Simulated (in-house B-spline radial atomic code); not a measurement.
Ionising U4+ with different functionals

Computed with an all-electron radial atomic-structure program (B-spline basis): scalar-relativistic (spin-free X2C) Hamiltonian, Fermi nucleus of rms radius 5.8571 fm, spin-polarised at highest spin, spherical fractional occupations for the functionals, the average over the highest-spin determinants for Hartree-Fock. The ionisation energy is the difference of two self-consistent energies, [Rn] 5f2 → [Rn] 5f1, without Breit or QED terms; ε is the level of the shell that loses the electron (its least bound occupied spin orbital). There is no spin-orbit coupling in this Hamiltonian.

Hybrids are left out here: with spherical fractional occupations of an open shell their exact exchange keeps a self-interaction that integer-occupation calculations don't have.

```json
{"method": "Hartree-Fock", "rung": "Hartree-Fock", "ΔSCF (eV)": "45.07", "-ε(5f) (eV)": "46.63"}
{"method": "LDA VWN5", "rung": "LDA", "ΔSCF (eV)": "47.93", "-ε(5f) (eV)": "40.44"}
{"method": "LDA PW92", "rung": "LDA", "ΔSCF (eV)": "47.93", "-ε(5f) (eV)": "40.43"}
{"method": "LDA exchange-only", "rung": "LDA", "ΔSCF (eV)": "46.24", "-ε(5f) (eV)": "38.81"}
{"method": "PBE", "rung": "GGA", "ΔSCF (eV)": "47.70", "-ε(5f) (eV)": "40.23"}
{"method": "PBEsol", "rung": "GGA", "ΔSCF (eV)": "47.74", "-ε(5f) (eV)": "40.26"}
{"method": "BLYP", "rung": "GGA", "ΔSCF (eV)": "47.43", "-ε(5f) (eV)": "39.96"}
{"method": "RPBE", "rung": "GGA", "ΔSCF (eV)": "?", "-ε(5f) (eV)": "?"}
{"method": "PW91", "rung": "GGA", "ΔSCF (eV)": "47.77", "-ε(5f) (eV)": "40.29"}
{"method": "BP86", "rung": "GGA", "ΔSCF (eV)": "47.78", "-ε(5f) (eV)": "40.30"}
{"method": "AM05", "rung": "GGA", "ΔSCF (eV)": "47.77", "-ε(5f) (eV)": "40.27"}
{"method": "OLYP", "rung": "GGA", "ΔSCF (eV)": "48.09", "-ε(5f) (eV)": "40.58"}
{"method": "TPSS", "rung": "meta-GGA", "ΔSCF (eV)": "47.50", "-ε(5f) (eV)": "40.04"}
{"method": "SCAN", "rung": "meta-GGA", "ΔSCF (eV)": "47.36", "-ε(5f) (eV)": "39.99"}
{"method": "r2SCAN", "rung": "meta-GGA", "ΔSCF (eV)": "47.30", "-ε(5f) (eV)": "39.90"}
{"method": "revTPSS", "rung": "meta-GGA", "ΔSCF (eV)": "?", "-ε(5f) (eV)": "?"}
```

Question: What does revTPSS give?

Answer: ΔSCF 47.53 eV, and -ε(5f) = 40.07 eV.

Question: What does RPBE give?

Answer: ΔSCF 47.66 eV, and -ε(5f) = 40.19 eV.

Question: How do they compare with the NIST value?

Answer: NIST lists 46 eV ± 1.9 (tabulated theory, ground level to ground level). Errors run from -0.93 to +2.09 eV; all lie within about twice that uncertainty, so the table can't rank the methods. Hartree-Fock also lacks correlation.

Time and hardware: 16 timed runs behind this needed 0.42 to 0.76 s of wall time each (median 0.48 s), on one thread (processor not recorded).
